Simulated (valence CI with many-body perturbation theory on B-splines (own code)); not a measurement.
**Rf²¹⁺: key properties**

Level of theory: valence CI with perturbative core correlation (CI+MBPT): five valence electrons over a frozen Dirac-Fock core [Xe] 4f14 5d10, radial functions for each j: 7 s, 7 p, 7 d, 7 f, 4 g, 2 h, with the one-electron correlation potential Σ1 (screened to all orders), the two-electron term Σ2, the three-electron term Σ3, Breit, model QED; selected single and double excitations, second order for the rest, scaled by the run's own slope (own B-spline code, finite nucleus).

No measured levels were compared; by estimate terms of the open shell hold to a few per cent of their energy, and close levels can change places. Core correlation moves these levels by up to 18000 cm⁻¹, and in measured spectra 5 to 20 % of such shifts remained as error; rates that hang on mixing are uncertain with them. Among the levels kept, up to 510 cm⁻¹ of a level comes from second order outside the variational space, and about a tenth of that is noise between levels of different J, which matters for small intervals. The start configuration was taken from a lighter ion of the sequence.

Levels are named by their leading jj configuration (3d3/2^4 stands for four electrons in 3d with j = 3/2), which in mixed levels can hold well under half, so a name can repeat and another be missing.

Rates and lifetimes use the calculated energies. Strong lines usually hold to 10 to 20 %, long lifetimes can be off by a factor of two.

Task: What is the ground level?

Result: (5f5/2^3 6s^2) J=9/2, composition 67 % 5f³6s² ⁴I° + 26 % 5f³6s² ²H° + 4 % 5f³6s² ²G°, g = 0.794.

Task: What is the ionisation energy?

Result: 475.7 eV.

Task: Where does the other parity begin?

Result: At (5f5/2^4 6s) J=7/2, 16.192 eV.

Task: Name the longest-lived excited levels whose lifetime is computed, and their main decay.

Result: (5f5/2^3 6s^2) J=5/2 at 4.151 eV lives 187 ms, mostly by M1 to (5f5/2^3 6s^2) J=3/2; (5f5/2^2 5f7/2 6s^2) J=15/2 at 7.315 eV lives 48.1 ms, mostly by M1 to (5f5/2^2 5f7/2 6s^2) J=13/2. The lifetime of (5f5/2^3 6s^2) J=3/2 is too uncertain to give, and may be longer.

Task: How well does LS coupling describe the low levels?

Result: Among the lowest 20 levels the leading LS term, summed over configurations, holds 50 % on average. For single configurations the figures are 50 % in LS and 87 % in jj coupling. Terms mix most in the J = 9/2 level at 8.828 eV, where the leading one holds 31 %.

Time and hardware: the run behind this took 23 min on one thread of Intel Xeon at 2.3 GHz. The host was shared, so the time is rough.
